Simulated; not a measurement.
K2+, 17 electrons, occupied as [He] 2s2 2p5 3s2 3p5 4p1 (not the ground configuration). Calculated with a radial shooting solver on a logarithmic mesh with Libxc functionals: scalar-relativistic Kohn-Sham, HCTH/407, spin-polarised, spherical densities, point nucleus; open shells are filled with parallel spins first.

Radial electron density D(r) = 4 pi r^2 rho(r):

```
   r/bohr * D(r) (the largest magnitude, 22, reaches the edge; | marks zero)
  0.00265 |*
 0.003451 | *
 0.004494 |  *
 0.005852 |   *
 0.007681 |      *
     0.01 |         *
  0.01302 |              *
  0.01696 |                     *
  0.02208 |                              *
  0.02875 |                                        *
  0.03744 |                                                *
  0.04914 |                                                      *
  0.06399 |                                                      *
  0.08332 |                                               *
   0.1085 |                                       *
   0.1413 |                                     *
    0.184 |                                          *
   0.2395 |                                                  *
   0.3144 |                                                 *
   0.4094 |                                  *
   0.5331 |                  *
   0.6942 |             *
   0.9039 |                *
    1.177 |                *
    1.533 |        *
    2.012 |  *
     2.62 |*
    3.411 |*
    4.441 |*
    5.783 *
    7.531 *
    9.806 *
```

D(r) has 3 maxima, at r = 0.0550, 0.266, 1.01 bohr, and minima at 0.135, 0.667 bohr, inside which lie 2.19, 9.29 electrons.

Cost: the run behind this needed 0.18 s of wall time on one thread (processor not recorded).
